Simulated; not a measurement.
The inner images of a band of CH$_{5}$BNO (9 atoms, charge 1, multiplicity 1) are given out of order.

All numbers below come from RHF/def2-SVP.

First end point:

```xyz
9
Properties=species:S:1:pos:R:3
B -0.083 1.014 -0.903
N 0.486 -0.255 -0.412
C 0.169 -0.905 0.676
O -0.697 -0.559 1.517
H 0.344 1.443 -1.919
H -0.935 1.534 -0.255
H 1.207 -0.694 -0.961
H 0.677 -1.835 0.911
H -1.167 0.257 1.346
```

Last end point:

```xyz
9
Properties=species:S:1:pos:R:3
B -0.397 1.312 -0.773
N 0.226 0.037 -0.348
C -0.107 -0.592 0.740
O 0.385 -1.676 1.153
H -0.007 1.787 -1.785
H -1.239 1.757 -0.064
H 0.945 -0.367 -0.929
H -0.877 -0.173 1.378
H 1.069 -2.087 0.628
```

Q: Put them in order from the first end to the last, with their energies above the first end.
A.
```xyz
9
Properties=species:S:1:pos:R:3
B -0.561 0.510 -1.247
N 0.444 -0.027 -0.354
C 0.147 -0.694 0.790
O 0.169 -0.160 1.904
H -0.181 1.000 -2.257
H -1.699 0.437 -0.899
H 1.407 -0.094 -0.654
H -0.140 -1.745 0.804
H 0.414 0.772 1.913
```
B.
```xyz
9
Properties=species:S:1:pos:R:3
B -0.344 0.812 -1.094
N 0.518 -0.123 -0.344
C 0.200 -0.807 0.733
O -0.334 -0.328 1.760
H 0.102 1.237 -2.105
H -1.450 0.983 -0.694
H 1.279 -0.526 -0.867
H 0.389 -1.875 0.786
H -0.360 0.627 1.825
```
C.
```xyz
9
Properties=species:S:1:pos:R:3
B -0.615 0.347 -1.314
N 0.414 -0.080 -0.373
C 0.123 -0.634 0.807
O 0.388 -0.127 1.913
H -0.253 0.908 -2.292
H -1.747 0.196 -0.980
H 1.370 0.206 -0.522
H -0.374 -1.599 0.866
H 0.693 0.783 1.896
```
D.
```xyz
9
Properties=species:S:1:pos:R:3
B -0.215 0.923 -1.004
N 0.506 -0.206 -0.382
C 0.197 -0.865 0.703
O -0.517 -0.447 1.648
H 0.244 1.363 -2.002
H -1.236 1.271 -0.503
H 1.239 -0.634 -0.923
H 0.573 -1.874 0.842
H -0.791 0.469 1.621
```
E.
```xyz
9
Properties=species:S:1:pos:R:3
B -0.464 0.672 -1.169
N 0.501 -0.038 -0.325
C 0.180 -0.745 0.763
O -0.101 -0.224 1.855
H -0.050 1.103 -2.193
H -1.600 0.697 -0.818
H 1.339 -0.356 -0.789
H 0.133 -1.832 0.762
H 0.061 0.722 1.913
```
F.
```xyz
9
Properties=species:S:1:pos:R:3
B -0.649 0.124 -1.415
N 0.316 0.094 -0.295
C 0.045 -0.426 0.868
O 0.635 -0.157 1.946
H -0.312 0.702 -2.391
H -1.710 -0.370 -1.216
H 1.171 0.622 -0.386
H -0.749 -1.161 0.957
H 1.254 0.572 1.932
```
G.
```xyz
9
Properties=species:S:1:pos:R:3
B -0.641 0.216 -1.373
N 0.381 -0.027 -0.340
C 0.091 -0.541 0.833
O 0.542 -0.131 1.930
H -0.291 0.806 -2.337
H -1.756 -0.088 -1.101
H 1.272 0.436 -0.436
H -0.579 -1.392 0.910
H 0.981 0.720 1.913
```

A: D (+10.7 kJ/mol), B (+41.0 kJ/mol), E (+83.0 kJ/mol), A (+108.3 kJ/mol), C (+82.3 kJ/mol), G (+39.5 kJ/mol), F (+9.6 kJ/mol).

Time of the run: 83 s on 1 CPU thread of a shared host.
